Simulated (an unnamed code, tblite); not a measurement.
Isomers of Al$_{5}$N$_{5}$ (singlet), found by a short tight-binding search and relaxed with B3LYP-D4/def2-SVP in the unnamed code.

The xTB rows come from tblite. HSE06 is defined as in plane-wave codes, on full-range PBE exchange. Correlated methods freeze 30 core orbitals.

Run but left out: GFN1-xTB (tight binding far off the other levels); HF/def2-SVP (B: restricted singlet, unstable towards broken spin symmetry).

A: At CCSD(T)/def2-SVP T1 of the charge 0 singlet is large (up to 0.025), so the single-reference result is doubtful. B: The restricted singlet is unstable towards broken spin symmetry in Hartree–Fock (as tested in another run); at PBE-D4/def2-TZVP, revPBE-D4/def2-TZVP, r2SCAN-D4/def2-TZVP, PBE0-D4/def2-TZVP and others this wasn't settled. At CCSD(T)/def2-SVP T1 of the charge 0 singlet is large (up to 0.021), so the single-reference result is doubtful. At CCSD(T)/def2-SVP the restricted singlet (for correlated methods, its reference) is unstable: a solution with broken spin symmetry lies lower.

Other spin states weren't relaxed.

A:

```csv
atom,x (Å),y (Å),z (Å)
Al1,-0.818,1.401,1.854
Al2,1.764,-0.216,-1.707
Al3,-2.035,-1.051,0.908
Al4,1.529,1.917,0.238
Al5,-0.439,-2.051,-1.293
N6,-1.810,-2.268,-0.282
N7,0.969,-1.658,-2.194
N8,0.519,2.427,1.529
N9,2.408,1.244,-1.074
N10,-2.086,0.255,2.021
```

B:

```xyz
10

Al   -0.049   -3.087    1.100
Al   -0.514    0.588   -0.144
Al   -3.472    1.586   -0.073
Al    3.225   -0.541   -0.213
Al   -0.979    3.500   -1.170
N    -0.441   -1.162    0.468
N     1.295    0.186   -0.230
N     1.712   -1.957    0.477
N    -1.672    1.912   -0.465
N     0.895   -1.024    0.249
```

Estimate their order by electronic energy at PBE0-D4/def2-TZVP, counted from the lowest.

A (0.0) < B (46.7), in kcal/mol.

Do the other levels pick the same lowest one?

All that were run do. Energies above each level's lowest (kcal/mol):

```csv
level,A,B
GFN2-xTB,0.0,80.3
PBE-D4/def2-TZVP,0.0,45.8
revPBE-D4/def2-TZVP,0.0,40.1
r2SCAN-D4/def2-TZVP,0.0,71.0
PBE0-D4/def2-TZVP,0.0,46.7
HSE06-D4/def2-TZVP,0.0,47.0
MP2/def2-SVP,0.0,63.3
CCSD/def2-SVP,0.0,36.1
CCSD(T)/def2-SVP,0.0,38.9
```
Point groups (tolerance 0.1 Å): A D5h, B not assigned. Lower isomers may exist.

Cost (inputs of 10 atoms), wall time on Arm Neoverse V2: revPBE-D4/def2-TZVP single point in the unnamed code (2 runs), 6 to 6.5 s each on 4 threads; PBE-D4/def2-TZVP single point in the unnamed code (2 runs), 6 to 7.5 s each on 4 threads; r2SCAN-D4/def2-TZVP single point in the unnamed code (2 runs), 12 to 14 s each on 4 threads; PBE0-D4/def2-TZVP single point in the unnamed code (2 runs), 14 to 18 s each on 4 threads; CCSD(T)/def2-SVP single point in the unnamed code (2 runs), 32 s each on 4 threads. The hosts were shared, and the unnamed code was a development build.
